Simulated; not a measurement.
Method: the program with B3LYP-D3(BJ)/def2-TZVP // PBE0-D3(BJ)/def2-SVP. Gas-phase values, no solvent. One relaxed conformer stands for a flexible species; it need not be the lowest. B3LYP has the VWN-RPA correlation part, as in Gaussian.  In the def2 sets, heavy atoms carry core potentials.

Reference species (SMILES): `[OH][Bi]([OH])[CH2]C(F)(F)F` (neutral, multiplicity 1).

```json
{
  "vertical ionisation energy (Delta-SCF)": "9.75 eV",
  "HOMO": "-7.62 eV",
  "HOMO–LUMO gap": "6.13 eV",
  "LUMO": "-1.50 eV"
}
```

After one change: the vertical ionisation energy (Delta-SCF) rises by 0.54 eV; the HOMO drops to -8.07 eV; the HOMO–LUMO gap rises by 0.12 eV; the LUMO drops by 0.32 eV.

Question: Name the change that produced these shifts. The new species is one of these.
(A) `CCC[CH2][Bi]([OH])[OH]`
(B) `[OH][Bi]([OH])[C](F)(F)F`
(C) `[OH][Bi]([OH])[c]1ccccc1`
(D) `[OH][Bi]([OH])[CH]1CCCC1`

Answer: B, `[OH][Bi]([OH])[C](F)(F)F` (H–O–Bi–O torsion 59°, O–Bi–O–H torsion -57°)
